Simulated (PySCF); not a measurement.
## Removing the step error of a finite difference

System: C₃H₇BeBr (SMILES C[CH](C)[Be][Br]), singlet, at a GFN2-xTB geometry (such geometries of metal compounds can be far from the true shape). Level: B3LYP/6-31G, polarisability (PySCF). Sums are taken with unrounded values, so a last digit can differ.

Second differences of the energy in a field along z gave a polarisability along z of 59.899 bohr³ at step 0.02 and 61.930 bohr³ at step 0.05 (atomic units).

### Question
Extrapolate to zero step.

### Answer
The leading error of a symmetric difference goes as h², so A(h) = A0 + c h². Then c = (61.930 - (59.899))/(0.05² - 0.02²) = 967 (atomic units) and A0 = 59.899 - c × 0.02² = 59.513 bohr³. The analytic value from the same program and level is 59.556 bohr³: the smaller step missed it by 0.343, the extrapolation by -0.044.
